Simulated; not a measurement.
Reactions of CH6FNOSi, SMILES `NC[SiH](O)F`.

Isolated molecules relaxed with PBE0-D4/def2-TZVP; ΔE leaves out vibrations. CBS: MP2 limit from def2 TZ/QZ plus the TZ coupled-cluster correction, frozen cores. This one scheme is used for every species. Functionals use def2-TZVPP. Triplets are unrestricted, without spin–orbit coupling. def2 core potentials past Kr. For Br, Te outer-core shells are correlated without core-valence functions, which leaves a few kJ/mol of doubt a bond. Scalar relativity is left out up to krypton. Each species was taken in one conformer, which may not be the lowest.

```json
{"reaction": "`NC[SiH](O)F` + H₂Te → `O[SiH](F)[TeH]` + CH₃NH₂", "B2PLYP (kcal/mol)": "-14.3"}
{"reaction": "`NC[SiH](O)F` + NH₃ → `NC[SiH](N)O` + H–F", "B2PLYP (kcal/mol)": "22.4"}
{"reaction": "`NC[SiH](O)F` + H₂O → `O[SiH](O)F` + CH₃NH₂", "B2PLYP (kcal/mol)": "-31.2"}
{"reaction": "`NC[SiH](O)F` → `[CH2]` (triplet) + `N[SiH](O)F`", "B2PLYP (kcal/mol)": "72.9"}
{"reaction": "`NC[SiH](O)F` + `[AlH2][SH]` → `NC[S][AlH2]` + `O[SiH2]F`", "B2PLYP (kcal/mol)": "12.2"}
{"reaction": "`NC[SiH](O)F` + `O[Si@@H](F)[C@@H]1CO1` → `O[Si@H](F)[Si@@H](O)F` + `NCC1CO1`", "B2PLYP (kcal/mol)": "10.4"}
{"reaction": "`NC[SiH](O)F` + `N#COCF` → `O[SiH](F)CF` + `N#COCN`", "B2PLYP (kcal/mol)": "-3.5"}
{"reaction": "`NC[SiH](O)F` → `N[SiH2]C(O)F`", "B2PLYP (kcal/mol)": "63.7"}
{"reaction": "`NC[SiH](O)F` + CH₄ → `C[SiH](F)CN` + H₂O", "B2PLYP (kcal/mol)": "28.5"}
{"reaction": "`NC[SiH](O)F` + HBr → `NC[SiH](O)Br` + H–F", "B2PLYP (kcal/mol)": "13.2"}
```

(1) Give the CCSD(T)/CBS values in the same order. (Estimate.)

Largest T1 diagnostic: 0.014, for `N#COCN`.

## Answers

(1) The program gave: -14.7, 20.7, -29.2, 75.1, 12.3, 11.0, -2.2, 65.1, 26.5, 10.7 kcal/mol.

Wall times of runs on species here (2 to 13 atoms): PBE0-D4/def2-TZVPP single point (25 runs), 0.15 to 6.5 s each; PBE0-D4/def2-TZVP vibrational analysis (17 runs), 0.8 s to 4.3 min each. They ran on 2 to 4 threads of various AMD EPYC, Arm Neoverse and Intel Xeon processors (where recorded). Some hosts were shared, so the times are rough. The program was a development build.
